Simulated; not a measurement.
The numbers are results of CAM-B3LYP-D3(BJ)/def2-SVP // PBE-D3(BJ)/def2-SVP, not measurements. All species are isolated molecules in the gas phase. One relaxed conformer stands for a flexible species; it need not be the lowest.  In the def2 sets, heavy atoms carry core potentials.

Reference species: football cage [(HSn)11(benzylSn)O14(OH)6]2+, five-coordinate site (charge +2, multiplicity 1).

The HOMO–LUMO gap is 6.40 eV and the LUMO is -6.36 eV.

Changed species: football cage [(HSn)11(trifluoromethylSn)O14(OH)6]2+, five-coordinate site (Y = trifluoromethyl; the reference has Y = benzyl).

Give the shifts of the HOMO–LUMO gap and LUMO.

the HOMO–LUMO gap rises by 1.79 eV, to 8.19 eV; the LUMO decreases by 0.30 eV, to -6.66 eV.
